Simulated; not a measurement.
Someone proposes this structure and relaxes it. [SbH2]+, start shape: bent 90.

```xyz
3

Sb     0.0000     0.0000    -0.7702
H      1.1553     0.0000     0.3851
H     -1.1553     0.0000     0.3851
```
Charge +1, spin multiplicity 1.

The numbers are results of frozen-core CCSD(T)/def2-TZVP with def2 ECPs, restricted, not measurements.

After 4 energy evaluations the energy has fallen by 1.73 kcal/mol and the intended bonds are there, in a shape that is bent, 91°. The end point (C2v): minimum.

Final geometry:
Distances (Å): Sb1–H2 1.701, Sb1–H3 1.701; angles (°): H2–Sb1–H3 90.7.

The log notes that the restricted HF determinant, a minimum among restricted ones, is lowered by spin polarisation, as is common in HF with low-lying triplets, stretched bonds or diradicals. Frozen orbitals beyond the core potentials: 4. Bonds are judged by distance (1.2 times the sum of covalent radii, 1.32 for bridging hydrogen, 1.5 where pieces are held stiffly; atoms across a flat four-ring of two O, N, S or halogen bridges, and doubly bridged s-block atoms, are not joined).
